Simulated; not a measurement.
Species: the astatine ion At4+. Configuration: [Hg] 6p1.

Method: Dirac Kohn-Sham, PBE, spin-unpolarised, spherical densities, finite nucleus; open shells are shared between the two j in proportion to 2j + 1; Fermi nuclear charge, rms radius 5.5391 fm; computed with a radial shooting solver on a logarithmic mesh with Libxc functionals.

Energy parts (eV):
total: -623577.26
kinetic: 735170.39
electron-nucleus: -1582302.52
Hartree: 234827.70
exchange-correlation: -11272.83

Orbitals (lengths in bohr, moments of r in powers of bohr; <r^-3> diverges for s and p1/2; r(90%) holds 90 % of the orbital's charge):
| orbital | occ. | eigenvalue (eV) | <r^2> | <r^-3> | r(90%) |
|---|---|---|---|---|---|
| 1s1/2 | 2 | -95714.29 | 0.0003254 | - | 0.0281 |
| 2s1/2 | 2 | -17371.88 | 0.004856 | - | 0.100 |
| 2p1/2 | 2 | -16716.61 | 0.003395 | - | 0.0872 |
| 2p3/2 | 4 | -14116.87 | 0.004571 | 26570 | 0.0995 |
| 3s1/2 | 2 | -4270.087 | 0.03142 | - | 0.244 |
| 3p1/2 | 2 | -3971.188 | 0.02844 | - | 0.235 |
| 3p3/2 | 4 | -3385.141 | 0.03470 | 6370 | 0.259 |
| 3d3/2 | 4 | -2895.249 | 0.02633 | 1123 | 0.233 |
| 3d5/2 | 6 | -2771.996 | 0.02801 | 901.5 | 0.239 |
| 4s1/2 | 2 | -1038.004 | 0.1490 | - | 0.521 |
| 4p1/2 | 2 | -906.4494 | 0.1503 | - | 0.527 |
| 4p3/2 | 4 | -760.0892 | 0.1802 | 1601 | 0.576 |
| 4d3/2 | 4 | -546.0517 | 0.1846 | 259.0 | 0.595 |
| 4d5/2 | 6 | -518.7513 | 0.1947 | 202.8 | 0.610 |
| 4f5/2 | 6 | -239.8655 | 0.2043 | 46.55 | 0.653 |
| 4f7/2 | 8 | -233.3681 | 0.2100 | 43.95 | 0.662 |
| 5s1/2 | 2 | -227.8694 | 0.6971 | - | 1.12 |
| 5p1/2 | 2 | -180.7934 | 0.7826 | - | 1.20 |
| 5p3/2 | 4 | -150.9234 | 0.9494 | 323.4 | 1.32 |
| 5d3/2 | 4 | -83.6036 | 1.356 | 38.69 | 1.61 |
| 5d5/2 | 6 | -79.6094 | 1.442 | 29.77 | 1.66 |
| 6s1/2 | 2 | -57.7590 | 3.659 | - | 2.57 |
| 6p1/2 | 0.333333 | -45.4698 | 4.632 | - | 2.91 |
| 6p3/2 | 0.666667 | -40.8050 | 5.545 | 50.94 | 3.18 |

The highest occupied level is 6p3/2 at -40.805 eV. Summed over all electrons, <r^2> = 40.09 bohr^2, which gives a Langevin (diamagnetic) susceptibility term of -31.8 x 10^-6 cm^3/mol. For comparison, the ionisation energy in NIST's Atomic Spectra Database is 50.390 eV (semi-empirical). In exact Kohn-Sham theory the highest level is minus the ionisation energy, but local and semilocal functionals leave it too shallow, through self-interaction and a potential that decays too fast; potentials with the right tail come closer.

Beside tabulated values, note that spin-unpolarised runs miss the spin-polarisation part of the exchange energy of open shells.

Run time: the run behind this took 0.14 s of wall time on one thread (processor not recorded).
